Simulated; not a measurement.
The same path of CH4 + H6OSi2 (14 atoms, charge 0, multiplicity 1) was run twice with different band settings. Lost on the way: Si1–H2, H7–C8. Made: Si1–C8, H2–H7.

Computed with RKS B3LYP-D4/def2-SVP.

Relaxed end points:

```xyz
14
Properties=species:S:1:pos:R:3
Si -0.366 1.544 1.207
H 1.104 1.758 1.062
O -0.744 -0.054 0.974
Si -0.334 -1.653 1.131
H -1.092 2.361 0.197
H -0.781 1.971 2.575
H 1.256 -0.551 -1.571
C 0.570 0.097 -2.137
H 1.148 -1.820 1.065
H -0.821 -2.175 2.441
H -0.970 -2.423 0.028
H 0.751 1.147 -1.861
H -0.469 -0.168 -1.898
H 0.747 -0.033 -3.213
```

```xyz
14
Properties=species:S:1:pos:R:3
Si -0.640 1.144 0.035
H 2.494 -0.366 0.281
O -0.834 -0.432 0.526
Si -0.406 -1.722 1.470
H -1.904 1.884 0.323
H 0.469 1.773 0.816
H 2.480 -0.732 -0.385
C -0.264 1.194 -1.798
H 0.714 -1.354 2.387
H -1.577 -2.154 2.284
H 0.028 -2.855 0.604
H -0.151 2.236 -2.143
H -1.079 0.729 -2.376
H 0.669 0.655 -2.025
```

Common settings: spring 5.0 eV/Å²; optimiser quadratic models (default); start path through a guess of the saddle point; force threshold 0.05 eV/Å; iteration limit 60; end points relaxed.

| run | movable images | climbing image |
| --- | --- | --- |
| 1 | 5 | yes |
| 2 | 8 | no |

(1) What does each run give, and how far can it be trusted?

Answers

(1) Run 1: converged after 37 iterations, highest image 3.264 eV above the first end. Neighbouring images differ by up to 3.1 eV, so the band resolves the path poorly. A vibrational analysis at the climbing image gives one clearly imaginary mode, 1567i cm⁻¹: a first-order saddle point.
Run 2: converged after 18 iterations, highest image 2.244 eV above the first end. Neighbouring images differ by up to 1.7 eV, so the band resolves the path poorly. No image climbed, so the highest image needn't sit at the top of the path.
The orbitals stay closed-shell, which can raise the energy where a bond breaks towards radicals; this wasn't checked here.

Wall time of the runs: B3LYP-D4/def2-SVP relaxation (2 runs, 14 atoms), 66 to 76 s each; B3LYP-D4/def2-SVP vibrational analysis, 2.8 min; B3LYP-D4/def2-SVP path search (2 runs, 14 atoms), 6.9 to 8.6 min each. They ran on 2 threads of Arm Neoverse V1. Launch command: `dft run input.yaml --threads 2 --pin off --max-ram 3072MiB --backend cpu --events-out ev --progress --plain --runs-dir out`. The times give a sense of scale, and aren't a controlled comparison. The hosts were shared with other jobs. The program was a development build.
